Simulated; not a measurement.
Species: Cf82+. Configuration: [Ne] 3s2 3p4.

Method: Dirac Kohn-Sham, PBE, spin-unpolarised, spherical densities, point nucleus; open shells are shared between the two j in proportion to 2j + 1; computed with a radial shooting solver on a logarithmic mesh with Libxc functionals.

Energy parts (hartree):
part                       energy
total                 -24020.9600
kinetic                32666.0117
electron-nucleus      -58338.4621
Hartree                 1903.0089
exchange-correlation    -251.5185

Orbitals (lengths in bohr, moments of r in powers of bohr):
| orbital | occ. | eigenvalue (hartree) | <1/r> | <r^2> |
|---|---|---|---|---|
| 1s1/2 | 2 | -5269.093 | 139.0 | 0.0002168 |
| 2s1/2 | 2 | -1233.094 | 35.97 | 0.003106 |
| 2p1/2 | 2 | -1203.709 | 35.72 | 0.002107 |
| 2p3/2 | 4 | -1006.207 | 24.79 | 0.003213 |
| 3s1/2 | 2 | -490.1354 | 13.88 | 0.01820 |
| 3p1/2 | 1.33333 | -479.3467 | 13.74 | 0.01600 |
| 3p3/2 | 2.66667 | -425.7840 | 10.72 | 0.02059 |
| 3d3/2 | 0 | -413.1615 | 10.57 | 0.01476 |
| 3d5/2 | 0 | -401.9243 | 10.00 | 0.01593 |
| 4s1/2 | 0 | -258.1574 | 7.088 | 0.06415 |

The highest occupied level is 3p3/2 at -11586.2 eV. Summed over all electrons, <r^2> = 0.1364 bohr^2, which gives a Langevin (diamagnetic) susceptibility term of -0.108 x 10^-6 cm^3/mol. The density falls to 0.001 e/bohr^3 at r = 0.42 bohr.

Timing: the calculation behind this took 0.11 s (wall time) on one thread (processor not recorded).
